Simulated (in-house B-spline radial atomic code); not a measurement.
Am21+: [Xe] 4f14 5d6

Method: Dirac-Hartree-Fock, average of configuration, Fermi nucleus of rms radius 5.9048 fm. Calculated with a B-spline radial code for spherical atoms.

Z_r = [3n² - l(l+1)]/(2<r>); Z_e = n√(-2ε); the last column is Slater's effective charge. Values are occupation-weighted means over j. An effective charge above Z reflects the relativistic contraction of the inner shells.

```csv
shell,electrons,ε (eV),<r> (bohr),Z_r,Z_e,Slater
1s,2,-126390,0.01302,115.25,96.38,94.70
2s,2,-24478,0.05377,111.58,84.83,90.85
2p,6,-20623,0.05046,99.08,77.86,90.85
3s,2,-6681.9,0.14,96.41,66.48,83.75
3p,6,-5588.2,0.144,86.79,60.80,83.75
3d,10,-4502,0.1329,79.00,54.57,73.85
4s,2,-2121.7,0.303,79.22,49.95,67.25
4p,6,-1753,0.3243,70.91,45.40,67.25
4d,10,-1342.3,0.338,62.13,39.73,55.85
4f,14,-939.68,0.3299,54.56,33.24,44.45
5s,2,-824.35,0.6124,61.23,38.92,37.35
5p,6,-695.67,0.6697,54.50,35.75,37.35
5d,6,-547.39,0.7448,46.32,31.71,25.25
```

The least bound orbital is 5d5/2 at -542.3 eV, and it is also the most diffuse (<r> = 0.7522 bohr).

Spin-orbit splittings of the orbital energies (j = l + 1/2 above j = l - 1/2 when positive): 2p 4500 eV, 3p 1057 eV, 3d 208.9 eV, 4p 285 eV, 4d 52.38 eV, 4f 13.92 eV, 5p 77.07 eV, 5d 12.81 eV.

For the 1s electron the small component carries 13.7 % of the norm, the zero-frequency Breit interaction raises the level by 572 eV, self-energy by 399.4 eV, and vacuum polarisation lowers it by 104.4 eV.

The density falls to 0.001 bohr⁻³ at 1.722 bohr; Σ<r²> = 12.016 bohr² gives, by the non-relativistic formula and without the paramagnetism of open shells, a Langevin diamagnetic susceptibility of -9.516×10⁻⁶ cm³/mol.

Run time: a run of the calculation behind this needed 1.2 s on one thread (processor not recorded).
